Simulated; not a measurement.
Cd XXXVIII, configuration [Ne] 3s1.

Method: Dirac Kohn-Sham, BLYP, spin-unpolarised, spherical densities, finite nucleus; Fermi nuclear charge, rms radius 4.6087 fm; computed with a radial shooting solver on a logarithmic mesh with Libxc functionals.

Energy parts (eV):
part                       energy
total                 -120055.313
kinetic                126988.323
electron-nucleus      -259008.564
Hartree                 14266.961
exchange-correlation    -2302.032

Orbitals (lengths in bohr, moments of r in powers of bohr):
| orbital | occ. | eigenvalue (eV) | <1/r> | <r> | <r^4> | small-component weight |
|---|---|---|---|---|---|---|
| 1s1/2 | 2 | -28794.01 | 50.67 | 0.03037 | 4.046e-06 | 3.10e-02 |
| 2s1/2 | 2 | -6080.019 | 11.92 | 0.1288 | 0.0006486 | 6.75e-03 |
| 2p1/2 | 2 | -5840.436 | 11.87 | 0.1089 | 0.0004138 | 6.73e-03 |
| 2p3/2 | 4 | -5639.995 | 11.13 | 0.1138 | 0.0004759 | 6.47e-03 |
| 3s1/2 | 1 | -2466.907 | 4.873 | 0.3105 | 0.01755 | 2.61e-03 |

The highest occupied level is 3s1/2 at -2466.9 eV. For comparison, the ionisation energy in NIST's Atomic Spectra Database is 2498.6 eV (semi-empirical). In exact Kohn-Sham theory the highest level is minus the ionisation energy, but local and semilocal functionals leave it too shallow, through self-interaction and a potential that decays too fast; potentials with the right tail come closer. The electron density at the nucleus is 1.587e+05 e/bohr^3. The density falls to 0.001 e/bohr^3 at r = 0.77 bohr.

Beside tabulated values, note that spin-unpolarised runs miss the spin-polarisation part of the exchange energy of open shells.

Time and hardware: the calculation behind this took 0.06 s (wall time) on one thread of Arm Neoverse N1. The host was shared with other jobs.
